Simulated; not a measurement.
Reactions of C2H7ClGeO2 (`C[O][GeH]([Cl])[O]C`).

Isolated molecules relaxed with PBE0-D4/def2-TZVP; ΔE leaves out vibrations. CBS: MP2 limit from def2 TZ/QZ plus the TZ coupled-cluster correction, frozen cores. This one scheme is used for every species. DFT in def2-TZVPP. For Ge, Mg, Se outer-core shells are correlated without core-valence functions, which leaves a few kJ/mol of doubt a bond. Scalar relativity is left out up to krypton. One conformer a species, not always the lowest.

| reaction | CCSD(T)/CBS(def2) (eV) |
| --- | --- |
| `C[O][GeH]([Cl])[O]C` + `N=C[SeH]` → `C[O][GeH]([Cl])[SeH]` + `COC=N` | ? |
| `C[O][GeH]([Cl])[O]C` + `CNC=N` → `C[NH][GeH]([Cl])[O]C` + `COC=N` | ? |
| `C[O][GeH]([Cl])[O]C` + `C[Si](O)([SiH3])Cl` → `C[O][GeH]([OH])[O]C` + `C[Si]([SiH3])(Cl)Cl` | ? |
| `C[O][GeH]([Cl])[O]C` + H₂S → `C[O][GeH]([SH])[Cl]` + CH₃OH | -0.07 |
| `C[O][GeH]([Cl])[O]C` + `C[NH][GeH2][Cl]` → `C[NH][GeH]([Cl])[O]C` + `C[O][GeH2][Cl]` | 0.19 |
| `C[O][GeH]([Cl])[O]C` + `C=C1C=C1` → `C[O][GeH2][Cl]` + `C=C1C=C1OC` | 1.04 |
| `C[O][GeH]([Cl])[O]C` + `O[SiH2]F` → `C[O][GeH]([OH])[Cl]` + `CO[SiH2]F` | 0.02 |
| `C[O][GeH]([Cl])[O]C` + `OBCCl` → `COBCCl` + `C[O][GeH]([OH])[Cl]` | 0.09 |
| `C[O][GeH]([Cl])[O]C` + `C[S][MgH]` → `C[O][GeH]([Cl])[S]C` + `C[O][MgH]` | -0.22 |
| `C[O][GeH]([Cl])[O]C` + `C[O][Zn][OH]` → `C[O][Zn][O]C` + `C[O][GeH]([OH])[Cl]` | 0.14 |

**Question.** Fill in the missing values. (Best estimate.)

**Answer.** The program gave: `C[O][GeH]([Cl])[O]C` + `N=C[SeH]` → `C[O][GeH]([Cl])[SeH]` + `COC=N`: -0.57 eV; `C[O][GeH]([Cl])[O]C` + `CNC=N` → `C[NH][GeH]([Cl])[O]C` + `COC=N`: +0.26 eV; `C[O][GeH]([Cl])[O]C` + `C[Si](O)([SiH3])Cl` → `C[O][GeH]([OH])[O]C` + `C[Si]([SiH3])(Cl)Cl`: +0.36 eV.

Largest T1 diagnostic: 0.017, for `C[O][Zn][OH]`.

Wall-clock times of runs on species here (3 to 14 atoms): PBE0-D4/def2-TZVPP single point (26 runs), 0.25 to 8.5 s each on 2 to 4 threads, plus one NVIDIA H100 GPU for 4 of the runs; PBE0-D4/def2-TZVP vibrational analysis (18 runs), 2.9 s to 3.6 min each on 2 to 4 threads. They ran on various AMD EPYC, Arm Neoverse and Intel Xeon processors (where recorded). Some hosts and some GPUs were shared, and the program was a development build.
